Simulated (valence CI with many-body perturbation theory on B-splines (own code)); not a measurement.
# E1 line list for Rf73+

Level of theory: configuration interaction combined with many-body perturbation theory (CI+MBPT): three valence electrons over a frozen Dirac-Fock core [Ar] 3d10, a basis of 11 s, 11 p, 10 d, 8 f, 5 g, 2 h functions for each j, with the one-electron correlation potential Σ1, the two-electron term Σ2, the three-electron term Σ3, Breit, model QED; selected CI, second order for the rest, scaled by the run's own slope (own B-spline code, finite nucleus).

The last digits are not significant, and no measured levels were compared; by estimate large intervals hold to a few tenths of a per cent, small ones and those within an open d or f shell to about a per cent.

Lines 201 to 250 of 579 in falling wavelength, among levels below 189.30 Ry, chosen from the strongest by gf and those to the six lowest levels. Wavelengths and rates use the calculated energies. Electric multipoles are in the length gauge with retardation, E1 and E2 with the static RPA response of the core. Weak lines are less certain than strong ones. Lines between different terms over intervals too small for the method are left out, as are lines whose strength nearly cancels. Where a level lies close to another of its J and parity, the split of strength between their lines is uncertain. The highest levels of a list are the least certain.

Levels are named by their leading jj configuration (3d3/2^4 stands for four electrons in 3d with j = 3/2), which in mixed levels can hold well under half, so a name can repeat and another be missing. Letters in brackets count levels of one name in rising energy.

| λ vac (nm) | Upper | Lower | A (s⁻¹) | log gf | Branch % |
| --- | --- | --- | --- | --- | --- |
| 3.162 | (4p1/2 4p3/2 4f5/2) J=5/2 [b] | (4p1/2 4p3/2 4d3/2) J=3/2 [b] | 1.55e+12 | 0.15 | 11.6 |
| 3.158 | (4s 4d5/2^2) J=7/2 | (4s 4p3/2 4d5/2) J=7/2 [b] | 6.89e+11 | -0.08 | 15.6 |
| 3.157 | (4s^2 4d5/2) J=5/2 | (4s^2 4p3/2) J=3/2 | 1.57e+12 | 0.15 | 100.0 |
| 3.156 | (4p1/2 4p3/2 4f5/2) J=1/2 | (4p1/2 4p3/2 4d3/2) J=1/2 [b] | 7.64e+11 | -0.64 | 9.1 |
| 3.156 | (4p1/2 4p3/2 4f5/2) J=3/2 [b] | (4p1/2 4p3/2 4d3/2) J=1/2 [b] | 1.01e+12 | -0.22 | 8.6 |
| 3.155 | (4s 4d3/2 4d5/2) J=3/2 [a] | (4s 4p3/2 4d3/2) J=1/2 [a] | 4.02e+11 | -0.62 | 3.3 |
| 3.155 | (4s 4d5/2 4f5/2) J=7/2 [b] | (4s 4d3/2 4d5/2) J=5/2 [b] | 3.26e+11 | -0.41 | 10.2 |
| 3.154 | (4s 4d5/2 4f7/2) J=11/2 [a] | (4s 4p3/2 4f7/2) J=9/2 [a] | 3.70e+11 | -0.18 | 22.3 |
| 3.153 | (4s 4d5/2 4f5/2) J=3/2 [a] | (4s 4p3/2 4f5/2) J=5/2 [a] | 4.61e+11 | -0.56 | 15.5 |
| 3.152 | (4s 4d3/2 4d5/2) J=3/2 [a] | (4s 4p3/2 4d3/2) J=3/2 [a] | 7.45e+11 | -0.35 | 6.1 |
| 3.150 | (4s 4d5/2 4f7/2) J=5/2 [a] | (4s 4p3/2 4f7/2) J=7/2 [b] | 2.69e+11 | -0.62 | 11.9 |
| 3.145 | (4s 4p1/2 4f5/2) J=3/2 | (4s 4p1/2 4d3/2) J=1/2 | 7.88e+11 | -0.33 | 38.2 |
| 3.145 | (4s^2 4f5/2) J=5/2 | (4s^2 4d3/2) J=3/2 | 8.89e+11 | -0.10 | 89.4 |
| 3.145 | (4s 4p3/2 4f5/2) J=3/2 [b] | (4s 4p3/2 4d3/2) J=1/2 [b] | 9.91e+11 | -0.23 | 6.0 |
| 3.143 | (4s 4d3/2 4f5/2) J=3/2 [a] | (4s 4d3/2^2) J=3/2 | 5.94e+11 | -0.45 | 3.6 |
| 3.142 | (4s 4p1/2 4d5/2) J=5/2 [a] | (4s 4p1/2 4p3/2) J=3/2 [a] | 1.45e+12 | 0.11 | 95.5 |
| 3.142 | (4p1/2 4p3/2 4d5/2) J=5/2 [b] | (4p1/2 4p3/2^2) J=5/2 | 2.90e+11 | -0.59 | 2.5 |
| 3.139 | (4s 4d5/2 4f5/2) J=3/2 [b] | (4s 4d3/2 4d5/2) J=3/2 [b] | 9.44e+11 | -0.25 | 31.1 |
| 3.138 | (4s 4d3/2 4f7/2) J=5/2 [a] | (4p1/2 4p3/2 4d5/2) J=5/2 [a] | 6.26e+11 | -0.26 | 7.0 |
| 3.137 | (4p1/2 4p3/2 4d5/2) J=7/2 [b] | (4p1/2 4p3/2^2) J=5/2 | 2.18e+12 | 0.41 | 23.9 |
| 3.136 | (4s 4p3/2 4d5/2) J=3/2 [b] | (4s 4p3/2^2) J=1/2 | 1.30e+12 | -0.12 | 8.6 |
| 3.135 | (4p1/2 4d5/2^2) J=5/2 | (4p1/2 4p3/2 4d5/2) J=5/2 [a] | 8.19e+11 | -0.14 | 9.7 |
| 3.135 | (4s 4d5/2 4f5/2) J=1/2 [a] | (4s 4p3/2 4f5/2) J=1/2 | 1.25e+12 | -0.43 | 43.8 |
| 3.132 | (4s 4d3/2 4f5/2) J=5/2 [b] | (4s 4d3/2^2) J=5/2 | 5.07e+11 | -0.35 | 2.8 |
| 3.130 | (4s 4d3/2 4f5/2) J=3/2 [b] | (4s 4d3/2^2) J=1/2 | 8.87e+11 | -0.28 | 5.1 |
| 3.129 | (4p1/2 4p3/2 4d5/2) J=5/2 [b] | (4p1/2 4p3/2^2) J=3/2 | 2.39e+12 | 0.32 | 20.2 |
| 3.129 | (4s 4p3/2 4f5/2) J=5/2 [b] | (4s 4p3/2 4d3/2) J=3/2 [b] | 1.37e+12 | 0.08 | 9.0 |
| 3.128 | (4p1/2 4d5/2^2) J=3/2 | (4p1/2 4p3/2 4d5/2) J=3/2 [a] | 1.42e+12 | -0.08 | 46.2 |
| 3.128 | (4s 4p3/2 4d5/2) J=5/2 [b] | (4s 4p3/2^2) J=3/2 | 2.53e+12 | 0.35 | 16.3 |
| 3.127 | (4s 4d5/2 4f7/2) J=7/2 [a] | (4s 4p3/2 4f7/2) J=7/2 [a] | 3.21e+11 | -0.42 | 15.6 |
| 3.125 | (4s 4p3/2 4d5/2) J=7/2 [a] | (4s 4p3/2^2) J=5/2 | 1.45e+12 | 0.23 | 47.4 |
| 3.122 | (4s 4d3/2 4f5/2) J=5/2 [a] | (4s 4d3/2^2) J=3/2 | 5.02e+11 | -0.36 | 3.2 |
| 3.119 | (4s 4d5/2 4f5/2) J=5/2 [b] | (4s 4d3/2 4d5/2) J=5/2 [b] | 8.05e+11 | -0.15 | 26.9 |
| 3.118 | (4s 4d5/2 4f5/2) J=7/2 [b] | (4s 4p3/2 4f5/2) J=7/2 | 4.21e+11 | -0.31 | 13.2 |
| 3.116 | (4s 4d5/2 4f5/2) J=1/2 [a] | (4s 4p3/2 4f5/2) J=3/2 [a] | 1.16e+12 | -0.47 | 40.6 |
| 3.115 | (4s 4d3/2 4f5/2) J=1/2 | (4s 4d3/2^2) J=1/2 | 1.20e+12 | -0.46 | 6.3 |
| 3.113 | (4p1/2 4d3/2 4f5/2) J=1/2 | (4p1/2 4d3/2^2) J=1/2 | 1.15e+12 | -0.47 | 50.3 |
| 3.112 | (4s 4d3/2 4d5/2) J=7/2 [b] | (4s 4p3/2 4d3/2) J=5/2 [a] | 2.72e+11 | -0.50 | 1.7 |
| 3.106 | (4p1/2 4d5/2^2) J=9/2 | (4p1/2 4p3/2 4d5/2) J=9/2 | 5.66e+11 | -0.09 | 16.3 |
| 3.105 | (4s 4p3/2 4f7/2) J=7/2 [a] | (4s 4p3/2 4d3/2) J=5/2 [b] | 8.86e+11 | 0.01 | 11.9 |
| 3.104 | (4s 4d5/2 4f5/2) J=9/2 [a] | (4s 4p3/2 4f5/2) J=9/2 | 5.90e+11 | -0.07 | 22.3 |
| 3.102 | (4s 4d3/2 4f5/2) J=7/2 [b] | (4s 4d3/2^2) J=5/2 | 1.49e+12 | 0.24 | 8.4 |
| 3.102 | (4s 4p3/2 4f5/2) J=3/2 [a] | (4s 4p3/2 4d3/2) J=1/2 [a] | 1.06e+12 | -0.21 | 16.2 |
| 3.098 | (4s 4d5/2 4f7/2) J=11/2 [b] | (4s 4p3/2 4f7/2) J=9/2 [a] | 3.36e+11 | -0.24 | 12.9 |
| 3.095 | (4s 4d5/2 4f5/2) J=7/2 [b] | (4s 4d3/2 4d5/2) J=7/2 [b] | 3.19e+11 | -0.44 | 10.0 |
| 3.095 | (4s 4d5/2 4f7/2) J=1/2 | (4s 4p3/2 4f7/2) J=3/2 | 1.49e+12 | -0.37 | 57.0 |
| 3.092 | (4s 4p1/2 4d5/2) J=5/2 [b] | (4s 4p1/2 4p3/2) J=5/2 | 2.78e+11 | -0.62 | 19.2 |
| 3.092 | (4s 4d5/2 4f5/2) J=3/2 [a] | (4s 4d3/2 4d5/2) J=3/2 [a] | 1.45e+12 | -0.08 | 48.6 |
| 3.090 | (4s 4p3/2 4f5/2) J=5/2 [a] | (4s 4p3/2 4d3/2) J=3/2 [a] | 1.64e+12 | 0.15 | 19.0 |
| 3.089 | (4s 4d5/2 4f7/2) J=7/2 [b] | (4s 4p3/2 4f7/2) J=7/2 [b] | 3.51e+11 | -0.40 | 13.8 |

Q: How does gf follow from A for the line at 3.106 nm?

A: gf = 1.4992 × (2J+1)_upper × A / σ², with σ = 3219968 cm⁻¹ and 2J+1 = 10: gf = 0.819.

The run behind this took 97 s of wall time on one thread of Arm Neoverse V2. The host was shared, so the time is rough.
